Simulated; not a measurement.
A nudged elastic band was laid between two geometries of CH$_{4}$AlFLiO (9 atoms, charge 1, multiplicity 1).

Method: RKS PBE0-D4/6-31G* in the program.

| Property | Result |
| --- | --- |
| movable images | 7 |
| climbing image | yes |
| spring | 5.0 eV/Å² |
| optimiser | quadratic models (default) |
| start path | IDPP |
| force threshold | 0.05 eV/Å |
| iteration limit | 49 |
| end points | relaxed |

Initial state:

```xyz
9
Properties=species:S:1:pos:R:3
Li -0.086 3.366 2.471
Al -0.491 1.491 0.596
F -1.511 1.264 -0.693
O 0.436 -0.203 0.323
C 0.175 -1.196 -0.719
H 1.163 -0.484 0.901
H -0.650 -0.795 -1.303
H 1.070 -1.306 -1.332
H -0.106 -2.137 -0.244
```

Final state:

```xyz
9
Properties=species:S:1:pos:R:3
Li -0.487 1.714 3.777
Al -0.753 0.427 1.439
F -1.930 -0.447 0.661
O 0.539 0.214 -0.007
C 0.344 -0.503 -1.267
H 1.427 0.599 0.044
H 0.454 0.202 -2.092
H 1.074 -1.311 -1.328
H -0.668 -0.896 -1.225
```

(1) What changes between the two ends?

(2) Give the energies along the band, and the barrier.

(3) What is the geometry of the highest image?

(4) What are the harmonic wavenumbers there?

Results:

(1) No bond is made or broken. The dihedral Al2–O4–C5–H8 goes from 119 to -119°. The two ends are copies of one structure, up to a mirror image or an exchange of like atoms.

(2) It converged. The highest image is number 4 of 0 to 8, 0.045 eV above the ends, which have the same energy within 2 meV. A vibrational analysis at the climbing image gives one clearly imaginary mode, 183i cm⁻¹: a first-order saddle point. Limits of this set-up: the dipole of an ion depends on the origin.

```json
{"image": "0", "path coordinate (Å)": "0.00", "energy (eV)": "0.000", "dihedral Al2–O4–C5–H8 (°)": "119"}
{"image": "1", "path coordinate (Å)": "0.40", "energy (eV)": "0.005", "dihedral Al2–O4–C5–H8 (°)": "136"}
{"image": "2", "path coordinate (Å)": "0.80", "energy (eV)": "0.019", "dihedral Al2–O4–C5–H8 (°)": "153"}
{"image": "3", "path coordinate (Å)": "1.21", "energy (eV)": "0.036", "dihedral Al2–O4–C5–H8 (°)": "167"}
{"image": "4", "path coordinate (Å)": "1.61", "energy (eV)": "0.045", "dihedral Al2–O4–C5–H8 (°)": "180"}
{"image": "5", "path coordinate (Å)": "2.01", "energy (eV)": "0.037", "dihedral Al2–O4–C5–H8 (°)": "-168"}
{"image": "6", "path coordinate (Å)": "2.41", "energy (eV)": "0.020", "dihedral Al2–O4–C5–H8 (°)": "-153"}
{"image": "7", "path coordinate (Å)": "2.80", "energy (eV)": "0.006", "dihedral Al2–O4–C5–H8 (°)": "-137"}
{"image": "8", "path coordinate (Å)": "3.20", "energy (eV)": "0.000", "dihedral Al2–O4–C5–H8 (°)": "-119"}
```

(3) 
```xyz
9
Properties=species:S:1:pos:R:3
Li -0.497 2.636 3.205
Al -0.766 0.986 1.109
F -1.994 0.387 0.170
O 0.594 0.014 0.109
C 0.329 -0.869 -1.030
H 1.538 0.064 0.319
H -0.156 -0.281 -1.807
H 1.279 -1.268 -1.381
H -0.327 -1.669 -0.692
```

(4) 183i, 79, 107, 166, 167, 192, 281, 364, 447, 859, 976, 1139, 1189, 1365, 1501, 1505, 1527, 3134, 3247, 3251, 3818 cm⁻¹.

Time of the run: 4 min on 1 thread of Arm Neoverse N1, with other jobs on the host, peak memory 0.17 GiB.
